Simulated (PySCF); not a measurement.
Core-level binding energies of `[BH3-][AsH2+][C@@H](C)CF`

Species: C3H11AsBF.
Geometry (PBE0-D3(BJ)/def2-SVP, Å), atoms numbered from 1 in this order:
```
atom  x, y, z in Å
B1     2.525    0.147   -0.720
As2    0.964   -0.780    0.197
C3    -0.807   -0.102   -0.314
C4    -1.941   -0.776    0.443
C5    -0.813    1.406   -0.160
F6    -0.604    1.733    1.160
H7     3.521   -0.456   -0.362
H8     2.236    0.008   -1.902
H9     2.447    1.296   -0.312
H10    0.876   -0.794    1.704
H11    0.776   -2.257   -0.062
H12   -0.869   -0.327   -1.393
H13   -1.907   -1.871    0.349
H14   -2.916   -0.437    0.056
H15   -1.898   -0.519    1.512
H16   -1.791    1.815   -0.469
H17   -0.020    1.875   -0.766
```

Method: delta-SCF UKS SCAN, pcX-2 on the ionised atom, pcseg-1 elsewhere, spin-free X2C in PySCF. Vertical ΔSCF values, vacuum level as zero.

**Question.** List the computed XPS lines with their assignment.

**Answer.** 
```
atom(s)      bonded to  level  binding energy (eV)  above the level's lowest (eV)  count
     B1     3 H and As   B 1s               193.64                           0.00      1
     C4      C and 3 H   C 1s               291.27                           0.00      1
     C3  2 C, H and As   C 1s               291.39                          +0.12      1
     C5   F, C and 2 H   C 1s               293.38                          +2.11      1
     F6              C   F 1s               692.70                           0.00      1
```

Lowest listed C 1s: C4, bonded to C and 3 H. Highest, 2.11 eV above it: C5, bonded to F, C and 2 H. The widest gap between neighbouring values is 1.99 eV, between 291.39 and 293.38 eV. Summing the Pauling electronegativity differences to the bonded atoms, each weighted by its formal bond order, gives -1.05 for the lowest site and +0.73 for the highest; no listed site has a larger sum than the highest.

**Question.** Which photon energy gives electrons from C 1s of C4 a kinetic energy of 150 eV, and what is their de Broglie wavelength?

**Answer.** hν = 291.27 + 150 = 441.27 eV, recoil neglected; λ = 12.264 Å/√(E/eV) = 1.00 Å.

**Question.** What is the longest wavelength that can ionise C 1s of C4 vertically?

**Answer.** λ = hc/E = 12398.42 eV Å / 291.27 eV = 42.567 Å.

No level of arsenic is listed. The structure is a single PBE0-D3(BJ)/def2-SVP conformer in the gas phase; no vibrational or solvent corrections.

The PySCF run behind this (17 atoms in its input) took 79 s (wall time) on one thread (processor not recorded).
